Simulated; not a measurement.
Bonds to the group Y in Y-Bi(OH)2. Gas-phase values, no solvent. Each species was relaxed from one start; no search for lower structures was made at this level. In the def2 sets, heavy atoms carry core potentials. Strings in code marks are SMILES.

Level of theory: PBE-D3(BJ)/def2-TZVP // PBE0-D3(BJ)/def2-SVP. All candidates: neutral, multiplicity 1.

```yaml
HOMO: -5.95 eV
vertical ionisation energy (Delta-SCF): 8.52 eV
HOMO–LUMO gap: 4.37 eV
```

Problem. Identify which member has these values.
(A) `[OH][Bi]([OH])[CH]1CCCC1`
(B) `C=C[CH2][Bi]([OH])[OH]`
(C) `C[C](C)(C)[Bi]([OH])[OH]`
(D) `CCC[CH2][Bi]([OH])[OH]`

Solution. A, `[OH][Bi]([OH])[CH]1CCCC1`. The others give `C=C[CH2][Bi]([OH])[OH]`: -5.68 eV, 8.29 eV, 3.95 eV; `CCC[CH2][Bi]([OH])[OH]`: -6.04 eV, 8.65 eV, 4.53 eV; `C[C](C)(C)[Bi]([OH])[OH]`: -5.54 eV, 8.10 eV, 3.93 eV
